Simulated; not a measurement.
Born–Oppenheimer molecular dynamics of H5NO2Si2 (10 atoms, charge 0, multiplicity 1). It starts from a relaxed structure.

Method: RKS B3LYP-D4/STO-3G.

```yaml
ensemble: NVE (velocity Verlet)
time_step: 0.5 fs
steps_asked: 400
starting_velocities_drawn_for: 500 K
masses: H 2.014 u
seed: 989968
```

First frame:

```xyz
10
Properties=species:S:1:pos:R:3
O -1.337 -0.864 -1.199
Si 0.261 -1.045 -0.592
O 0.004 -2.520 0.265
N 0.454 0.274 0.596
Si -0.196 1.886 0.729
H -1.341 0.048 -1.663
H 0.937 -2.832 0.548
H 1.286 0.124 1.222
H 0.943 2.801 0.617
H -0.928 2.076 -0.520
```

(1) What does the run give?

(2) What happens to the structure?

(3) How do temperature and energy run in time?

Answers

(1) The run went to its last step.

```json
{
 "steps done": "400",
 "time covered": "200 fs",
 "mean temperature over the second half": "265 K",
 "spread of the potential energy over the second half": "6.0 meV per atom",
 "mean potential energy of the second half above the start": "24.4 meV per atom"
}
```

The conserved energy stayed within 0.16 meV per atom of its start (net change 0.11 meV per atom), so the integration is sound. The temperature averaged 0.53 of the 500 K drawn at the start: a run that starts near a minimum puts about half its kinetic energy into the potential. A run of 0.2 ps of so small a system gives no equilibrium averages. Limits of this set-up: minimal basis.

(2) The same pairs are bonded in the first frame and the last. Pairs count as bonded within 1.25 times the sum of covalent radii (0.12 Å more for H–H). This is one draw of velocities; another would differ in detail.

(3) 
```tsv
time (fs)	T (K)	potential energy less start (eV)	conserved less start (meV/atom)
0.0	500	0.000	0.00
16.5	363	0.142	0.06
33.0	229	0.282	0.11
49.5	112	0.403	0.12
66.0	163	0.350	0.13
82.5	222	0.289	0.10
99.0	282	0.226	0.05
115.5	252	0.257	0.07
132.0	225	0.286	0.11
148.5	262	0.247	0.11
165.0	277	0.232	0.10
181.5	339	0.167	0.08
198.0	291	0.217	0.06
```

The run took 13 min on 1 thread of Arm Neoverse V2, on a shared host, peak memory 0.1 GiB.
